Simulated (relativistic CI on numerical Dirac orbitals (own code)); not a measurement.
# Inner-shell lines of Ds76+

Calculated at this level of theory: Dirac-Coulomb-Breit CI, separate exchange-only KLI orbitals for each configuration, model QED (radiative potential, 1s self-energy scaled to tabulated hydrogen-like ionisation energies), valence Slater integrals scaled by 0.9 (own radial code, finite nucleus).

CI space (outside the closed core 1s2 2s2 3s2 3p6 3d10): 2p⁶4s²4p⁴, 2p⁵4s²4p⁴4d, 2p⁵4s²4p⁴5s, 2p⁵4s²4p⁴5d, 2p⁶4s4p⁵, 2p⁵4s4p⁵4d, 2p⁵4s4p⁵5d. Levels of other configurations are missing.

The table holds the strongest lines. The upper levels have an inner-shell vacancy. Auger decay, open to those above the ionisation limit, is not computed, and radiative decays to configurations outside the model are missing too. Absolute energies can be off by a few tenths of a per cent, and at this charge the scaling can make term splittings too narrow, so close lines can change order. LS names give the leading component, which can be well under half, for lower levels too. Brackets number the levels in order of energy.

```csv
E (eV),Upper,Lower,A (s⁻¹),gA (s⁻¹)
25624.1,2p⁵4s²4p⁴4d ³D°3 [36],2p⁶4s²4p⁴ ³P2 [1],2.82e+15,1.97e+16
25632.0,2p⁵4s4p⁵4d ³D2 [149],2p⁶4s4p⁵ ¹P°1 [6],1.81e+15,9.04e+15
25632.1,2p⁵4s4p⁵4d ³D3 [139],2p⁶4s4p⁵ ³P°2 [5],3.13e+15,2.19e+16
25634.0,2p⁵4s²4p⁴4d ³P°2 [40],2p⁶4s²4p⁴ ³P2 [1],1.68e+15,8.38e+15
25636.0,2p⁵4s²4p⁴4d ³D°2 [90],2p⁶4s²4p⁴ ³P1 [3],2.98e+15,1.49e+16
25636.7,2p⁵4s²4p⁴4d ¹P°1 [47],2p⁶4s²4p⁴ ¹S0 [2],1.90e+15,5.69e+15
25638.0,2p⁵4s²4p⁴4d ¹F°3 [94],2p⁶4s²4p⁴ ¹D2 [4],3.21e+15,2.25e+16
25642.0,2p⁵4s4p⁵4d ³P2 [143],2p⁶4s4p⁵ ³P°2 [5],3.02e+15,1.51e+16
25643.3,2p⁵4s4p⁵4d ³D2 [153],2p⁶4s4p⁵ ¹P°1 [6],1.23e+15,6.15e+15
25643.3,2p⁵4s²4p⁴4d ³S°1 [93],2p⁶4s²4p⁴ ³P1 [3],2.75e+15,8.24e+15
25644.5,2p⁵4s²4p⁴4d ¹P°1 [45],2p⁶4s²4p⁴ ³P2 [1],1.88e+15,5.64e+15
25644.6,2p⁵4s²4p⁴4d ¹D°2 [96],2p⁶4s²4p⁴ ¹D2 [4],2.13e+15,1.07e+16
25650.4,2p⁵4s²4p⁴4d ³P°2 [46],2p⁶4s²4p⁴ ³P2 [1],1.17e+15,5.84e+15
25661.1,2p⁵4s²4p⁴4d ³P°1 [102],2p⁶4s²4p⁴ ¹D2 [4],1.95e+15,5.86e+15
27820.7,2p⁵4s²4p⁴5d ³D°3 [235],2p⁶4s²4p⁴ ³P2 [1],8.43e+14,5.90e+15
27822.6,2p⁵4s²4p⁴5d ³P°2 [236],2p⁶4s²4p⁴ ³P2 [1],1.28e+15,6.41e+15
27840.7,2p⁵4s4p⁵5d ³D3 [356],2p⁶4s4p⁵ ³P°2 [5],6.71e+14,4.70e+15
27841.7,2p⁵4s4p⁵5d ³P2 [357],2p⁶4s4p⁵ ³P°2 [5],1.03e+15,5.14e+15
27847.5,2p⁵4s²4p⁴5d ¹F°3 [310],2p⁶4s²4p⁴ ¹D2 [4],1.04e+15,7.25e+15
27847.9,2p⁵4s²4p⁴5d ¹D°2 [311],2p⁶4s²4p⁴ ¹D2 [4],1.09e+15,5.46e+15
35152.9,2p⁵4s²4p⁴4d ³P°1 [413],2p⁶4s²4p⁴ ³P2 [1],2.30e+15,6.91e+15
35153.8,2p⁵4s²4p⁴4d ³P°2 [414],2p⁶4s²4p⁴ ³P2 [1],2.40e+15,1.20e+16
35155.8,2p⁵4s²4p⁴4d ³D°1 [417],2p⁶4s²4p⁴ ¹S0 [2],2.65e+15,7.94e+15
35156.3,2p⁵4s²4p⁴4d ³D°3 [415],2p⁶4s²4p⁴ ³P2 [1],2.75e+15,1.93e+16
35156.5,2p⁵4s4p⁵4d ⁵P1 [463],2p⁶4s4p⁵ ³P°2 [5],2.10e+15,6.31e+15
35162.4,2p⁵4s4p⁵4d ³P2 [466],2p⁶4s4p⁵ ³P°2 [5],2.52e+15,1.26e+16
35162.6,2p⁵4s4p⁵4d ³F2 [472],2p⁶4s4p⁵ ¹P°1 [6],2.74e+15,1.37e+16
35163.3,2p⁵4s²4p⁴4d ³D°1 [435],2p⁶4s²4p⁴ ³P1 [3],2.00e+15,6.00e+15
35163.9,2p⁵4s4p⁵4d ³D1 [473],2p⁶4s4p⁵ ¹P°1 [6],2.69e+15,8.07e+15
35164.5,2p⁵4s²4p⁴4d ³G°3 [437],2p⁶4s²4p⁴ ¹D2 [4],2.60e+15,1.82e+16
35164.9,2p⁵4s4p⁵4d ³D3 [467],2p⁶4s4p⁵ ³P°2 [5],2.73e+15,1.91e+16
35167.6,2p⁵4s²4p⁴4d ³D°2 [436],2p⁶4s²4p⁴ ³P1 [3],1.79e+15,8.96e+15
35178.3,2p⁵4s²4p⁴4d ³P°1 [438],2p⁶4s²4p⁴ ¹D2 [4],1.93e+15,5.78e+15
35180.3,2p⁵4s²4p⁴4d ³P°2 [439],2p⁶4s²4p⁴ ¹D2 [4],1.78e+15,8.92e+15
35186.9,2p⁵4s²4p⁴4d ³P°2 [439],2p⁶4s²4p⁴ ³P1 [3],9.72e+14,4.86e+15
```

Timing: the run behind this took 3.3 s of wall time on one thread (processor not recorded).
